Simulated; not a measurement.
System: B$_{2}$O$_{2}$, charge 0, singlet. B2O2 (oxo(oxoboranyl)borane, SMILES B(=O)B=O).
B3LYP-D3(BJ)/def2-TZVP minimum from the program:
```xyz
4

O      0.0000     0.0000    -2.0159
B      0.0000     0.0000    -0.8179
B      0.0000     0.0000     0.8179
O      0.0000     0.0000     2.0159
```
Charge 0, spin multiplicity 1.

Wanted: enthalpy of formation at 298 K (by atomisation, with harmonic B3LYP-D3(BJ) thermal terms and the atoms' measured values of the G2/97 table; no spin-orbit terms), in kcal/mol. Open shells are spin-unrestricted; no spin-orbit coupling. CBS(X,Y): correlation extrapolated as X^-3, Hartree-Fock from the larger set (Q,5: extrapolated as (X+1)exp(-9√X)). A bracket is a step between two methods taken in the basis named. The functionals are non-relativistic, so their misses hold any scalar relativity. Double hybrids freeze cores in their MP2 part. 'core' is core correlation in cc-pwCVTZ, 'X2C' scalar relativity in cc-pVTZ-DK, both at CCSD(T). For partners of very few electrons the exact lower level stands in for a higher one.

Measured: -108.7 kcal/mol, -454.8 kJ/mol (CRC Handbook, as tabulated in the package chemicals); atomic spin-orbit terms, which the calculations lack, would raise the computed values. The measured heats of formation of B2O2 and of the boron atom are themselves uncertain by an amount like the smallest misses here, so these don't rank the levels.

Question: How far off this value is PBE/def2-TZVPD, in which direction, and which of these levels come nearer: B3LYP/def2-TZVPD, PBE0/def2-TZVPD, wB97M-V/def2-TZVPD, B2PLYP/def2-TZVPD, CCSD(T)/CBS(cc-pVQZ,cc-pV5Z) + core + X2C, CCSD(T)/CBS(cc-pVQZ,cc-pV5Z) + [CCSDT(Q) - CCSD(T)]/cc-pVTZ + core + X2C?

Answer: PBE gives -130.3 kcal/mol, 21.6 kcal/mol below it. Errors of the others: B3LYP/def2-TZVPD 3.5; PBE0/def2-TZVPD 3.1; wB97M-V/def2-TZVPD -0.1; B2PLYP/def2-TZVPD 0.0; CCSD(T)/CBS(cc-pVQZ,cc-pV5Z) + core + X2C 1.8; CCSD(T)/CBS(cc-pVQZ,cc-pV5Z) + [CCSDT(Q) - CCSD(T)]/cc-pVTZ + core + X2C 1.1 kcal/mol. Nearer than PBE: B3LYP/def2-TZVPD, PBE0/def2-TZVPD, wB97M-V/def2-TZVPD, B2PLYP/def2-TZVPD, CCSD(T)/CBS(cc-pVQZ,cc-pV5Z) + core + X2C, CCSD(T)/CBS(cc-pVQZ,cc-pV5Z) + [CCSDT(Q) - CCSD(T)]/cc-pVTZ + core + X2C.
